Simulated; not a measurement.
Basis sets compared for [Al(CN)4]- (AlC4N4⁻). Charge -1, multiplicity 1. Geometry r2SCAN-D4/def2-SVPD. The program on 4 threads of Arm Neoverse N1 on a shared host; times are rough, and most runs start from earlier orbitals.

```xyz
9

Al   -0.001   -0.001    0.001
C    -1.584    1.180   -0.048
N    -2.512    1.885   -0.078
C     0.392   -0.499    1.871
N     0.624   -0.794    2.975
C     1.549    0.948   -0.770
N     2.463    1.511   -1.226
C    -0.362   -1.633   -1.052
N    -0.570   -2.598   -1.673
```

```json
{"level": "HF/STO-3G", "functions": "49", "energy (Eh)": "-603.6733", "HOMO (eV)": "-6.31", "LUMO (eV)": "13.18", "wall time": "0.25 s"}
{"level": "HF/6-31G", "functions": "85", "energy (Eh)": "-611.1528", "HOMO (eV)": "-9.29", "LUMO (eV)": "6.22", "wall time": "0.75 s"}
{"level": "PBE-D4/def2-SVPD", "functions": "184", "energy (Eh)": "-613.1017", "HOMO (eV)": "-4.77", "LUMO (eV)": "1.55", "wall time": "3.3 s"}
{"level": "PBE0-D4/def2-SVPD", "functions": "184", "energy (Eh)": "-613.1126", "HOMO (eV)": "-6.34", "LUMO (eV)": "2.45", "wall time": "4.8 s"}
```

(1) Estimate the rows for PBE-D4/def2-TZVPD (with forces), PBE0-D4/def2-TZVPD.

Results:

(1) 
| level | functions | energy (Eh) | HOMO (eV) | LUMO (eV) | wall time |
| --- | --- | --- | --- | --- | --- |
| PBE-D4/def2-TZVPD (with forces) | 339 | -613.5942 | -4.78 | 1.50 | 8 s |
| PBE0-D4/def2-TZVPD | 339 | -613.6053 | -6.31 | 2.40 | 11 s |
